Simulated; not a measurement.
Input:

Input:
```yaml
crystal:
  periodic: [false, false, false]
  atoms:
    - {symbol: Cl, position_ang: [-1.70571548, -0.80820259, 0.05326202]}
    - {symbol: Si, position_ang: [0.00892153, 0.08474236, 0.01425823]}
    - {symbol: Cl, position_ang: [1.71919540, -0.81429877, -0.05512292]}
    - {symbol: H, position_ang: [0.01093494, 1.53206989, -0.02522637]}
basis:
  gaussian:
    orbitals: def2-TZVP
hamiltonian:
  xc: b3lyp
  dispersion: d3bj
total_charge: 1
relax: {f_tol: 0.002, max_steps: 150}
```

**Question.** Which total energy does the run end on?

**Answer.** -1210.34906 Eh (B3LYP-D3(BJ)/def2-TZVP). The basis has 117 functions.
